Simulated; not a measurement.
The numbers below are computed, except where a source is named.
The nuclear charge of the einsteinium ion Es2+ is varied continuously with 97 electrons held in [Rn] 5f11. Level of theory: scalar-relativistic Kohn-Sham, r2SCAN, spin-polarised, spherical densities, finite nucleus; open shells are filled with parallel spins first (spin-orbit coupling, left out, can overturn this in heavy ions); meta-GGA in the generalised Kohn-Sham scheme; Fermi nuclear charge, rms radius 5.85 fm (estimated from 0.836 A^(1/3) + 0.57 fm) (a radial shooting solver on a logarithmic mesh with Libxc functionals). By the Hellmann-Feynman theorem dE/dZ = E(electron-nucleus)/Z, the electronic potential at the nucleus (averaged over a nucleus of fixed radius). The scalar-relativistic energy here is not variational (the density holds large components alone), so the two differ by a part that grows with Z.

Z,E (hartree),E(electron-nucleus)/Z (hartree),HOMO,e(HOMO) (eV),<r> HOMO (bohr)
98.5,-33355.2285,-868.239,5f,-10.663,1.216
98.6,-33443.4406,-869.809,5f,-11.995,1.202
98.7,-33531.8153,-871.380,5f,-13.359,1.189
98.8,-33620.3530,-872.954,5f,-14.754,1.177
98.9,-33709.0537,-874.529,5f,-16.178,1.165
99,-33797.9178,-876.105,5f,-17.631,1.154
99.1,-33886.9453,-877.684,5f,-19.110,1.144
99.2,-33976.1366,-879.265,5f,-20.614,1.134
99.3,-34065.4918,-880.848,5f,-22.144,1.125
99.4,-34155.0112,-882.432,5f,-23.698,1.115
99.5,-34244.6950,-884.019,5f,-25.276,1.107
99.6,-34334.5434,-885.608,5f,-26.877,1.098
99.7,-34424.5567,-887.199,5f,-28.501,1.090
99.8,-34514.7351,-888.793,5f,-30.146,1.082
99.9,-34605.0788,-890.388,5f,-31.814,1.074
100,-34695.5882,-891.986,5f,-33.502,1.067

The central difference of E at Z = 99 is -889.458 hartree, to compare with the third column; the second derivative is -16.4 hartree.

Cost: 16 timed runs behind this took 0.31 to 0.32 s of wall time each (median 0.31 s), on one thread (processor not recorded).
